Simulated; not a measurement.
Cost and result for the atomization energy of CH8BNSi, SMILES `BN(C)[SiH3]` (12 atoms, 11 bonds).

Z-matrix (Å, degrees):
```
C
N 1 1.458
H 1 1.090 2 109.8
H 1 1.095 2 111.1 3 120.0
H 1 1.095 2 111.1 3 -120.0
Si 2 1.751 1 115.8 3 -180.0
B 2 1.396 1 121.9 3 0.1
H 6 1.488 2 109.3 1 -58.8
H 6 1.488 2 109.3 1 58.7
H 6 1.479 2 109.3 1 180.0
H 7 1.197 2 119.2 1 180.0
H 7 1.200 2 119.3 1 -0.0
```

Total charge 0; spin multiplicity 1. Geometry: relaxed with PBE0-D4/def2-TZVP. Program: an electronic-structure code. All runs use 2 threads of a server CPU on a shared host. Times are those of one run each, without the atoms' runs, and a repeat can differ threefold. Electronic energies, without spin–orbit coupling; frozen cores. CCSD(T)/CBS adds CCSD(T) − MP2 in def2-TZVPP to the MP2 limit, and its time is that of the two runs behind it. T1 = 0.012. B3LYP takes the VWN-RPA correlation (the form of Gaussian; ORCA's B3LYP/G). HSE06 is the plane-wave form, built on full-range PBE exchange.

CCSD(T)/CBS is a level of theory with its own doubt, some kJ/mol a heavy atom from the limit and from the frozen cores, so smaller differences don't rank the functionals.

```csv
level,functions,wall time
LDA (SPW92)/def2-TZVPP,247,2.2 s
revPBE-D4/def2-TZVPP,247,3.9 s
PBE-D4/def2-TZVPP (with forces),247,4.5 s
BHLYP-D4/def2-TZVPP,247,4.9 s
HSE06-D4/def2-TZVPP,247,5.5 s
CAM-B3LYP-D4/def2-TZVPP,247,6 s
CCSD(T)/def2-SVP,100,6 s
B3LYP-D4/def2-TZVPP (with forces),247,8 s
r2SCANh-D4/def2-TZVPP,247,9 s
ωB97M-V/def2-TZVPP (with forces),247,21 s
MP2/def2-QZVPP,481,41 s
CCSD(T)/def2-TZVPP,247,11 min
CCSD(T)/CBS(def2),–,12 min
```

Q: What atomization energy does each give, and how far from CCSD(T)/CBS? (Best estimate.)

A: the program gave:
```
                            level  atomization (kcal/mol)  difference from CCSD(T)/CBS  per bond
           LDA (SPW92)/def2-TZVPP                  1129.2                        122.1      11.1
             revPBE-D4/def2-TZVPP                   996.8                        -10.3      -0.9
  PBE-D4/def2-TZVPP (with forces)                  1015.5                          8.4       0.8
              BHLYP-D4/def2-TZVPP                   995.8                        -11.3      -1.0
              HSE06-D4/def2-TZVPP                  1006.6                         -0.5       0.0
          CAM-B3LYP-D4/def2-TZVPP                  1018.2                         11.1       1.0
                 CCSD(T)/def2-SVP                   956.2                        -50.9      -4.6
B3LYP-D4/def2-TZVPP (with forces)                  1014.2                          7.1       0.6
            r2SCANh-D4/def2-TZVPP                  1004.2                         -2.9      -0.3
 ωB97M-V/def2-TZVPP (with forces)                  1013.1                          6.0       0.5
                   MP2/def2-QZVPP                  1002.2                         -4.9      -0.4
               CCSD(T)/def2-TZVPP                   983.5                        -23.6      -2.1
                CCSD(T)/CBS(def2)                  1007.1                          0.0       0.0
```

In def2-TZVPP, CCSD(T) changes the Hartree–Fock value by +221.8 kcal/mol (the triples alone add +10.6 kcal/mol) and MP2 changes it by +226.4 kcal/mol; breaking electron pairs costs correlation energy, which Hartree–Fock lacks. From PBE to PBE0 (25 % exact exchange), in def2-TZVPP and without D4, the atomization energy moves by −8.5 kcal/mol: exact exchange takes away binding that semilocal exchange gives to molecules. The D4 term adds +8.6 kcal/mol with B3LYP and +4.5 kcal/mol with PBE0; it sums over pairs of atoms, weighted by their polarisabilities, and B3LYP, whose exchange is more repulsive, gets the larger term.
